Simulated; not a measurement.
Species: Yb24+. Configuration: [Kr] 4d10.

Calculated with a radial shooting solver on a logarithmic mesh with Libxc functionals: Dirac Kohn-Sham, SOGGA, spin-unpolarised, spherical densities, point nucleus.

Energy parts (eV):
total: -376369.71
kinetic: 418990.99
electron-nucleus: -898738.78
Hartree: 110459.71
exchange-correlation: -7081.64

Orbitals (lengths in bohr, moments of r in powers of bohr; r(max) is where P^2 peaks; r(90%) holds 90 % of the orbital's charge):
orbital  occ.  eigenvalue (eV)  r(90%)   r(max)  small-component weight
1s1/2       2        -61892.84  0.0357  0.01237                6.90e-02
2s1/2       2        -11108.11   0.129  0.07079                1.55e-02
2p1/2       2        -10627.99   0.114  0.05298                1.55e-02
2p3/2       4        -9582.499   0.124  0.05941                1.42e-02
3s1/2       2        -3096.585   0.317   0.1997                5.05e-03
3p1/2       2        -2885.795   0.309   0.1875                4.98e-03
3p3/2       4        -2662.761   0.328   0.2007                4.61e-03
3d3/2       4        -2304.534   0.300   0.1582                4.48e-03
3d5/2       6        -2255.957   0.306   0.1619                4.37e-03
4s1/2       2        -1163.149   0.659   0.4441                1.85e-03
4p1/2       2        -1075.893   0.669   0.4430                1.78e-03
4p3/2       4        -1016.497   0.702   0.4674                1.66e-03
4d3/2       4        -872.1632   0.719   0.4587                1.52e-03
4d5/2       6        -860.1206   0.729   0.4658                1.49e-03
4f5/2       0        -684.4177   0.731   0.4053                1.25e-03
4f7/2       0        -681.5805   0.735   0.4080                1.24e-03
5s1/2       0        -588.3796    1.20   0.8606                8.03e-04
5p1/2       0        -551.1126    1.23   0.8809                7.69e-04
5p3/2       0        -530.4046    1.28   0.9187                7.33e-04
5d3/2       0        -469.3894    1.35   0.9577                6.71e-04
5d5/2       0        -465.1133    1.36   0.9682                6.62e-04

The highest occupied level is 4d5/2 at -860.12 eV. For comparison, the ionisation energy in NIST's Atomic Spectra Database is 882 eV (theoretical). In exact Kohn-Sham theory the highest level is minus the ionisation energy, but local and semilocal functionals leave it too shallow, through self-interaction and a potential that decays too fast; potentials with the right tail come closer. The density falls to 0.001 e/bohr^3 at r = 1.35 bohr. Summed over all electrons, <r^2> = 5.785 bohr^2, which gives a Langevin (diamagnetic) susceptibility term of -4.58 x 10^-6 cm^3/mol.

Timing: the run behind this took 0.18 s of wall time on one thread (processor not recorded).
